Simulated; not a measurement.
Results of a calculation; reference values are marked as such.
The protactinium ion Pa5+ is in [Rn]. Code: a radial shooting solver on a logarithmic mesh with Libxc functionals. Model: Dirac Kohn-Sham, BLYP, spin-unpolarised, spherical densities, finite nucleus; Fermi nuclear charge, rms radius of each element as measured or else 0.836 A^(1/3) + 0.57 fm. Sub-shells are occupied by j as written (lower j first in brackets). One electron is removed from 5d5/2, 6s1/2, 6p3/2, 6p1/2 in turn, with full relaxation. Which removal costs least, and what does each cost?

Answer. 6p3/2 73.312 eV; 6p1/2 83.799 eV; 6s1/2 102.50 eV; 5d5/2 153.98 eV. The 6p3/2 electron leaves first.

Cost: 5 timed runs behind this needed 0.17 to 0.18 s of wall time each (median 0.17 s), on one thread (processor not recorded).
